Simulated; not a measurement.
All-electron atom: Og in [Rn] 5f14 6d9.5 7s2 7p6 7d0.5 (fractional occupations, a model configuration).

Method: scalar-relativistic Kohn-Sham, r2SCAN, spin-polarised, spherical densities, finite nucleus; open shells are filled with parallel spins first (spin-orbit coupling, left out, can overturn this in heavy ions); meta-GGA in the generalised Kohn-Sham scheme; Fermi nuclear charge, rms radius 6.14 fm (estimated from 0.836 A^(1/3) + 0.57 fm); computed with a radial shooting solver on a logarithmic mesh with Libxc functionals.

Energy parts (eV):
total: -1473869.36
kinetic: 2057035.34
electron-nucleus: -4022092.01
Hartree: 511717.79
exchange-correlation: -20530.48

Orbitals (lengths in bohr, moments of r in powers of bohr; r(90%) holds 90 % of the orbital's charge):
[
 {"orbital": "1s down", "occ.": "1", "eigenvalue (eV)": "-222914.9", "<r^4>": "4.362e-08", "r(90%)": "0.0170", "<r^2>": "0.0001153", "<r>": "0.008800"},
 {"orbital": "1s up", "occ.": "1", "eigenvalue (eV)": "-222914.9", "<r^4>": "4.362e-08", "r(90%)": "0.0170", "<r^2>": "0.0001153", "<r>": "0.008800"},
 {"orbital": "2s up", "occ.": "1", "eigenvalue (eV)": "-46729.32", "<r^4>": "5.090e-06", "r(90%)": "0.0591", "<r^2>": "0.001663", "<r>": "0.03706"},
 {"orbital": "2s down", "occ.": "1", "eigenvalue (eV)": "-46729.27", "<r^4>": "5.090e-06", "r(90%)": "0.0591", "<r^2>": "0.001663", "<r>": "0.03706"},
 {"orbital": "2p up", "occ.": "3", "eigenvalue (eV)": "-33607.34", "<r^4>": "7.054e-06", "r(90%)": "0.0640", "<r^2>": "0.001858", "<r>": "0.03876"},
 {"orbital": "2p down", "occ.": "3", "eigenvalue (eV)": "-33607.29", "<r^4>": "7.054e-06", "r(90%)": "0.0640", "<r^2>": "0.001858", "<r>": "0.03876"},
 {"orbital": "3s up", "occ.": "1", "eigenvalue (eV)": "-12728.00", "<r^4>": "0.0001842", "r(90%)": "0.144", "<r^2>": "0.01097", "<r>": "0.09756"},
 {"orbital": "3s down", "occ.": "1", "eigenvalue (eV)": "-12727.99", "<r^4>": "0.0001842", "r(90%)": "0.144", "<r^2>": "0.01097", "<r>": "0.09756"},
 {"orbital": "3p up", "occ.": "3", "eigenvalue (eV)": "-9248.389", "<r^4>": "0.0003033", "r(90%)": "0.164", "<r^2>": "0.01389", "<r>": "0.1092"},
 {"orbital": "3p down", "occ.": "3", "eigenvalue (eV)": "-9248.377", "<r^4>": "0.0003033", "r(90%)": "0.164", "<r^2>": "0.01389", "<r>": "0.1092"},
 {"orbital": "3d up", "occ.": "5", "eigenvalue (eV)": "-7369.295", "<r^4>": "0.0002509", "r(90%)": "0.157", "<r^2>": "0.01203", "<r>": "0.1015"},
 {"orbital": "3d down", "occ.": "5", "eigenvalue (eV)": "-7369.263", "<r^4>": "0.0002509", "r(90%)": "0.157", "<r^2>": "0.01203", "<r>": "0.1015"},
 {"orbital": "4s up", "occ.": "1", "eigenvalue (eV)": "-3764.375", "<r^4>": "0.003412", "r(90%)": "0.298", "<r^2>": "0.04894", "<r>": "0.2081"},
 {"orbital": "4s down", "occ.": "1", "eigenvalue (eV)": "-3764.338", "<r^4>": "0.003412", "r(90%)": "0.298", "<r^2>": "0.04894", "<r>": "0.2081"},
 {"orbital": "4p up", "occ.": "3", "eigenvalue (eV)": "-2640.183", "<r^4>": "0.006000", "r(90%)": "0.343", "<r^2>": "0.06449", "<r>": "0.2382"},
 {"orbital": "4p down", "occ.": "3", "eigenvalue (eV)": "-2640.161", "<r^4>": "0.006000", "r(90%)": "0.343", "<r^2>": "0.06449", "<r>": "0.2382"},
 {"orbital": "4d up", "occ.": "5", "eigenvalue (eV)": "-1924.543", "<r^4>": "0.007365", "r(90%)": "0.363", "<r^2>": "0.06992", "<r>": "0.2467"},
 {"orbital": "4d down", "occ.": "5", "eigenvalue (eV)": "-1924.511", "<r^4>": "0.007365", "r(90%)": "0.363", "<r^2>": "0.06992", "<r>": "0.2467"},
 {"orbital": "4f up", "occ.": "7", "eigenvalue (eV)": "-1291.768", "<r^4>": "0.006485", "r(90%)": "0.353", "<r^2>": "0.06242", "<r>": "0.2330"},
 {"orbital": "4f down", "occ.": "7", "eigenvalue (eV)": "-1291.733", "<r^4>": "0.006484", "r(90%)": "0.353", "<r^2>": "0.06242", "<r>": "0.2330"},
 {"orbital": "5s up", "occ.": "1", "eigenvalue (eV)": "-1047.265", "<r^4>": "0.04786", "r(90%)": "0.573", "<r^2>": "0.1862", "<r>": "0.4081"},
 {"orbital": "5s down", "occ.": "1", "eigenvalue (eV)": "-1047.165", "<r^4>": "0.04786", "r(90%)": "0.573", "<r^2>": "0.1862", "<r>": "0.4081"},
 {"orbital": "5p up", "occ.": "3", "eigenvalue (eV)": "-670.5048", "<r^4>": "0.09194", "r(90%)": "0.675", "<r^2>": "0.2566", "<r>": "0.4784"},
 {"orbital": "5p down", "occ.": "3", "eigenvalue (eV)": "-670.4239", "<r^4>": "0.09195", "r(90%)": "0.675", "<r^2>": "0.2566", "<r>": "0.4784"},
 {"orbital": "5d up", "occ.": "5", "eigenvalue (eV)": "-403.4816", "<r^4>": "0.1516", "r(90%)": "0.767", "<r^2>": "0.3238", "<r>": "0.5352"},
 {"orbital": "5d down", "occ.": "5", "eigenvalue (eV)": "-403.4121", "<r^4>": "0.1516", "r(90%)": "0.767", "<r^2>": "0.3238", "<r>": "0.5352"},
 {"orbital": "6s up", "occ.": "1", "eigenvalue (eV)": "-230.0296", "<r^4>": "0.7184", "r(90%)": "1.13", "<r^2>": "0.7209", "<r>": "0.8049"},
 {"orbital": "6s down", "occ.": "1", "eigenvalue (eV)": "-229.8194", "<r^4>": "0.7163", "r(90%)": "1.13", "<r^2>": "0.7199", "<r>": "0.8044"},
 {"orbital": "5f up", "occ.": "7", "eigenvalue (eV)": "-162.7252", "<r^4>": "0.2939", "r(90%)": "0.908", "<r^2>": "0.4301", "<r>": "0.6110"},
 {"orbital": "5f down", "occ.": "7", "eigenvalue (eV)": "-162.6274", "<r^4>": "0.2933", "r(90%)": "0.908", "<r^2>": "0.4298", "<r>": "0.6108"},
 {"orbital": "6p up", "occ.": "3", "eigenvalue (eV)": "-119.7161", "<r^4>": "1.760", "r(90%)": "1.41", "<r^2>": "1.117", "<r>": "1.001"},
 {"orbital": "6p down", "occ.": "3", "eigenvalue (eV)": "-119.2898", "<r^4>": "1.757", "r(90%)": "1.41", "<r^2>": "1.116", "<r>": "1.000"},
 {"orbital": "6d up", "occ.": "5", "eigenvalue (eV)": "-42.0454", "<r^4>": "5.415", "r(90%)": "1.87", "<r^2>": "1.883", "<r>": "1.290"},
 {"orbital": "6d down", "occ.": "4.5", "eigenvalue (eV)": "-41.5754", "<r^4>": "5.458", "r(90%)": "1.88", "<r^2>": "1.888", "<r>": "1.292"},
 {"orbital": "7s up", "occ.": "1", "eigenvalue (eV)": "-32.7578", "<r^4>": "18.16", "r(90%)": "2.53", "<r^2>": "3.535", "<r>": "1.778"},
 {"orbital": "7s down", "occ.": "1", "eigenvalue (eV)": "-32.4748", "<r^4>": "18.43", "r(90%)": "2.54", "<r^2>": "3.558", "<r>": "1.784"},
 {"orbital": "7p up", "occ.": "3", "eigenvalue (eV)": "-10.4919", "<r^4>": "85.94", "r(90%)": "3.75", "<r^2>": "7.453", "<r>": "2.568"},
 {"orbital": "7p down", "occ.": "3", "eigenvalue (eV)": "-10.4352", "<r^4>": "85.90", "r(90%)": "3.75", "<r^2>": "7.469", "<r>": "2.572"},
 {"orbital": "7d up", "occ.": "0.5", "eigenvalue (eV)": "-0.4151", "<r^4>": "83700", "r(90%)": "21.4", "<r^2>": "227.2", "<r>": "13.96"}
]

The highest occupied level is 7d up at -0.415 eV. The spin density at the nucleus is 9.12 e/bohr^3 (1s -0.31, 2s -7.80, 3s 5.80, 4s 8.83, 5s -2.76, 6s -65.64, 7s 71.01). The density falls to 0.001 e/bohr^3 at r = 4.62 bohr. The electron density at the nucleus is 7.182e+07 e/bohr^3 (large components only).

Cost: the run behind this took 0.51 s on one thread (processor not recorded).
